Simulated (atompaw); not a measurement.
**PBE PAW (atompaw) dataset for tantalum (Ta), scalar-relativistic all-electron reference.**

atompaw 4.2.0.5 input, output lines left out:

```
Ta 73
GGA-PBE scalarrelativistic loggrid 2001 logderivrange -5 5 251
6 6 5 4 0 0
6 1 0
5 2 3
0 0 0
c
c
c
c
c
v
c
c
c
v
v
c
c
v
c
2
3.00 2.60 2.20 1.65
y
0.1
n
n
y
0.05
n
custom polynom2 7 10 vanderbiltortho sinc
3 -0.5 vpsmatchnc
3.00
2.85
1.55
2.30
3.00
3.00
```

All-electron outer shells of the reference configuration (PBE, scalar-relativistic, ld1.x):

| shell | level (eV) | outermost node (bohr) | outermost maximum (bohr) |
| --- | --- | --- | --- |
| 5s | -73.00 | 0.54 | 0.98 |
| 5p | -39.40 | 0.58 | 1.13 |
| 4f | -24.70 | – | 0.44 |
| 6s | -5.44 | 1.32 | 2.78 |
| 5d | -3.59 | 0.65 | 1.58 |
| 6p | -1.39 | 1.60 | 3.89 |

(1) Is a potential produced?

Results:

(1) No. atompaw 4.2.0.5 stopped with "atompaw: The overlap operator has at least one negative eigenvalue!": the overlap operator built from these waves and projectors is not positive definite.

Timing: the atompaw run behind this lasted 15 s of wall time on one thread (processor not recorded).
